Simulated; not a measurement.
Results of a calculation; reference values are marked as such.
The rhenium ion Re+, configuration [Xe] 4f14 5d5 6s1. Level of theory: Dirac Kohn-Sham, LDA (Slater exchange, Perdew-Zunger correlation), spin-unpolarised, spherical densities, point nucleus; open shells are shared between the two j in proportion to 2j + 1 (a radial shooting solver on a logarithmic mesh with Libxc functionals).

Normalised radial functions P(r) = r R(r) (large component), r in bohr:

r	5p1/2	5d3/2
0.00123	0.0085	0.0000
0.001654	0.0118	0.0000
0.002242	0.0167	0.0001
0.003038	0.0239	0.0002
0.004117	0.0348	0.0003
0.00558	0.0508	0.0007
0.007502	0.0736	0.0015
0.01017	0.1064	0.0032
0.01378	0.1500	0.0068
0.01867	0.2021	0.0142
0.02531	0.2522	0.0284
0.0343	0.2765	0.0544
0.04612	0.2391	0.0956
0.0625	0.1015	0.1547
0.08471	-0.1303	0.2166
0.1148	-0.3496	0.2414
0.1556	-0.3553	0.1709
0.2092	-0.0343	-0.0169
0.2835	0.4339	-0.2576
0.3842	0.5503	-0.3633
0.5207	0.0508	-0.1885
0.7057	-0.6992	0.2085
0.9488	-1.0869	0.5958
1.286	-0.9287	0.7940
1.743	-0.5040	0.7436
2.362	-0.1742	0.5374
3.201	-0.0356	0.3012
4.303	-0.0040	0.1270
5.832	-0.0002	0.0346
7.904	0.0000	0.0054

5p1/2: eigenvalue -63.075 eV, 3 radial nodes at r = 0.0722, 0.214, 0.532 bohr, <r> = 1.14 bohr, 90 % of the charge inside 1.66 bohr. 5d3/2: eigenvalue -13.776 eV, 2 radial nodes at r = 0.205, 0.609 bohr, <r> = 1.81 bohr, 90 % of the charge inside 2.85 bohr.

Timing: the run behind this took 0.27 s of wall time on one thread of Intel Xeon Platinum 8259CL. The host was shared, so the time is rough.
